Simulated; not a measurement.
Reactions of CH6AlN3O (`N=[C](O)[Al]([NH2])[NH2]`).

Computed with an electronic-structure code on PBE0-D4/def2-TZVP structures; ΔE is electronic, products minus reactants. CBS: MP2 limit from def2 TZ/QZ plus the TZ coupled-cluster correction, frozen cores. This one scheme is used for every species. DFT in def2-TZVPP. For Br outer-core shells are correlated without core-valence functions, which leaves a few kJ/mol of doubt a bond. Scalar relativity is left out up to krypton. Each species was taken in one conformer, which may not be the lowest.

| reaction | CCSD/CBS(def2) (kJ/mol) | r2SCAN-D4 (kJ/mol) | CCSD(T)/CBS(def2) (kJ/mol) |
| --- | --- | --- | --- |
| `N=[C](O)[Al]([NH2])[NH2]` + `OCS` → `[NH2][Al]([NH2])[OH]` + `N=C(O)CS` | -219 | -213 | -217 |
| `N=[C](O)[Al]([NH2])[NH2]` + silanol → `[NH2][Al]([NH2])[O][SiH3]` + `N=CO` | -175 | -170 | -170 |
| `N=[C](O)[Al]([NH2])[NH2]` + HBr → `N=C(O)Br` + `[NH2][AlH][NH2]` | 69 | 61 | 68 |
| `N=[C](O)[Al]([NH2])[NH2]` + disilane → `[NH2][AlH][NH2]` + `N=C(O)[SiH2][SiH3]` | 1 | 1 | 1 |
| `N=[C](O)[Al]([NH2])[NH2]` + `CO/C=C/F` → `C[O][Al]([NH2])[NH2]` + `N=C(O)C=CF` | -195 | -190 | -191 |
| `N=[C](O)[Al]([NH2])[NH2]` + HCl → `N=C(O)Cl` + `[NH2][AlH][NH2]` | 46 | 32 | 45 |
| `N=[C](O)[Al]([NH2])[NH2]` + CH₃OH → `C[O][Al]([NH2])[NH2]` + `N=CO` | -139 | -138 | -135 |

Largest T1 diagnostic: 0.015, for `N=C(O)[SiH2][SiH3]`.

Wall-clock times of runs on species here (2 to 12 atoms): PBE0-D4/def2-TZVPP single point (18 runs), 0.2 to 3.6 s each; PBE0-D4/def2-TZVP vibrational analysis (14 runs), 1.5 s to 3.6 min each. They ran on 2 to 4 threads of various AMD EPYC, Arm Neoverse and Intel Xeon processors (where recorded). Some hosts were shared, and the program was a development build.
